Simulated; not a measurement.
C, configuration [He] 2s2 2p2 (the NIST ground configuration). All-electron calculation, non-relativistic Kohn-Sham, B86b exchange with PBE correlation, spin-polarised, spherical densities, point nucleus; open shells are filled with parallel spins first. Program: a radial shooting solver on a logarithmic mesh with Libxc functionals.

Normalised radial functions P(r) = r R(r), r in bohr:

```
   r/bohr * 2s up (the largest magnitude, 0.826, reaches the edge; | marks zero)
   0.0247                             |   *
  0.02741                             |    *
  0.03065                             |    *
  0.03401                             |     *
  0.03805                             |     *
  0.04222                             |      *
  0.04722                             |      *
  0.05239                             |       *
   0.0586                             |       *
  0.06503                             |        *
  0.07273                             |         *
   0.0807                             |         *
  0.09027                             |          *
   0.1002                             |          *
    0.112                             |          *
   0.1243                             |           *
    0.139                             |           *
   0.1543                             |          *
   0.1726                             |          *
   0.1915                             |          *
   0.2142                             |         *
   0.2376                             |        *
   0.2658                             |      *
   0.2949                             |    *
   0.3299                             |  *
   0.3661                             |*
   0.4094                           * |
   0.4543                        *    |
   0.5082                     *       |
   0.5638                 *           |
   0.6307              *              |
   0.6998           *                 |
   0.7827        *                    |
   0.8685      *                      |
   0.9714    *                        |
    1.078  *                          |
    1.206  *                          |
    1.338  *                          |
    1.496    *                        |
     1.66     *                       |
    1.857        *                    |
    2.061          *                  |
    2.305             *               |
    2.558                *            |
    2.861                   *         |
    3.174                     *       |
     3.55                        *    |
    3.939                         *   |
    4.406                           * |
    4.889                            *|
    5.469                            *|
    6.068                             *
    6.787                             *
    7.531                             *
```

2s up: eigenvalue -14.656 eV, 1 radial node at r = 0.377 bohr, <r> = 1.56 bohr, 90 % of the charge inside 2.48 bohr.

The calculation behind this took 0.1 s (wall time) on one thread (processor not recorded).
